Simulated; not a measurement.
Harmonic frequencies (cm⁻¹) at PBE0-D4/def2-TZVP from the program: 45, 167, 316, 371, 498, 535, 589, 608, 842, 868, 1090, 1187, 1264, 1316, 1426, 1462, 1634, 3017, 3060, 3620, 3720.

Each molecule was computed in one conformer, which needn't be the lowest.

**Question.** Which molecule is it?
A. `S[SiH]1BO1`
B. `NB(Cl)CF`
C. `FC(F)[SiH3]`
D. `[SeH][SiH]1[NH][AlH]1`

**Answer.** B.

Wall times of runs on species here: PBE0-D4/def2-TZVP vibrational analysis (4 runs), 77 s to 2.9 min each. They ran on 2 to 4 threads of various AMD EPYC, Arm Neoverse and Intel Xeon processors. Shared hosts; development build.
